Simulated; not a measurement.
Match the barriers

Saddle point of CH$_{10}$FNSi, closed shell (CH₆Si ([CH3][SiH3]) + NH₃ + HF → CH₅FSi ([CH3][SiH2][F]) + NH₃ + H₂; bonds formed: Si1–F7, H2–H8, H6–N9; bonds broken: Si1–H2, H6–F7, H8–N9), PBE0-D4/def2-TZVP structure:

Si1  (-1.041, 0.281, -0.651)
H2  (-0.464, -1.172, -0.085)
H3  (-1.563, -0.650, -1.741)
H4  (-2.314, 1.064, -0.507)
C5  (0.352, 1.143, -1.571)
H6  (0.471, -0.151, 2.003)
F7  (-0.623, 0.815, 0.970)
H8  (0.190, -1.260, 0.811)
N9  (0.794, -1.113, 1.832)
H10  (1.131, 0.429, -1.853)
H11  (-0.038, 1.571, -2.498)
H12  (0.807, 1.943, -0.984)
H13  (1.799, -1.153, 1.707)
H14  (0.499, -1.747, 2.566)
(Å)

Computed with an electronic-structure code (basis: def2-TZVPP, with def2-QZVPP for the basis limit); correlated methods freeze the cores. B3LYP uses VWN-RPA correlation. Extrapolation: Hartree–Fock as exp(−7.88 √X), correlation as X^−2.97. Four methods, as single points on the PBE0-D4 structures, gave these electronic barriers from the start structure: 26.25, 28.13, 30.45, 41.76 kcal/mol.

Task: The methods were, in alphabetical order, B3LYP-D4, BLYP-D4, HF, MP2. Which gave which? (A judgement: the text doesn't fix the answer.)

Result: By the calculation: BLYP-D4 26.25; B3LYP-D4 28.13; MP2 30.45; HF 41.76 kcal/mol. For comparison, CCSD(T) at an estimated basis limit (MP2 extrapolated from triple and quadruple zeta, plus CCSD(T) − MP2 in triple zeta) gives 30.28 kcal/mol.

No T1 diagnostic of these runs exceeds 0.011.

Labels in which every atom is bracketed show which atoms are joined, not bond orders.

For scale, one of the runs: CCSD(T)/def2-TZVPP, 275 basis functions, launched by `dft run in.yaml --threads 8 --pin off --events-out ev --progress --plain --max-ram 19148MiB`. The run took 110 s on 8 CPU threads of an Arm Neoverse V2 (shared host), with 7.7 GiB of host memory at its peak.
